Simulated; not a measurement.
Consider the formal exchange of groups at the Al–C bond: `C#[C][Al]([F])[F]` + `CO[SiH3]` → `[F][Al]([F])[SiH3]` + `C#COC`.

Computed with an electronic-structure code on PBE0-D4/def2-TZVP structures; ΔE is electronic, products minus reactants. CBS: MP2 limit from def2 TZ/QZ plus the TZ coupled-cluster correction, frozen cores. This one scheme is used for every species. DFT in def2-TZVPP.

| level | ΔE (kcal/mol) | difference from CCSD(T)/CBS |
| --- | --- | --- |
| LDA (SPW92) | 38.1 | -14.8 |
| BLYP-D4 | 47.0 | -5.9 |
| PBE0-D4 | 43.9 | -9.0 |
| BHLYP-D4 | 51.8 | -1.1 |
| r2SCAN | 48.3 | -4.6 |
| MP2/def2-SVP | 48.8 | -4.1 |
| MP2/def2-TZVPP | 55.3 | 2.4 |
| HF/def2-QZVPP | 55.8 | 2.9 |
| MP2/CBS(def2) | 56.0 | 3.1 |
| CCSD/CBS(def2) | 53.6 | 0.7 |
| CCSD(T)/CBS | 52.9 | 0 |

Largest T1 diagnostic among the species: 0.014.

At CCSD(T), def2-SVP lies −7.0 kcal/mol from the extrapolated value and def2-TZVPP −0.7 kcal/mol. Leaving LDA and LC-ωPBE aside and taking each functional with its dispersion term where it has one, the values, not all of them listed here, spread over 10.8 kcal/mol, from PBE-D4 to BHLYP-D4. LDA lies −2.6 kcal/mol from PBE without D4.

CCSD(T)/CBS has its own doubt, a few kJ/mol and more with outer-core shells, so smaller differences from it don't rank the levels.

Wall-clock times of runs on species here (6 to 9 atoms): BLYP-D4/def2-TZVPP single point (4 runs), 1.9 to 2.6 s each; BHLYP-D4/def2-TZVPP single point (4 runs), 2.5 to 5.5 s each; PBE0-D4/def2-TZVP relaxation (4 runs), 15 to 30 s each; PBE0-D4/def2-TZVP vibrational analysis (3 runs), 77 to 80 s each. They ran on 2 threads (processor not recorded). The program was a development build.
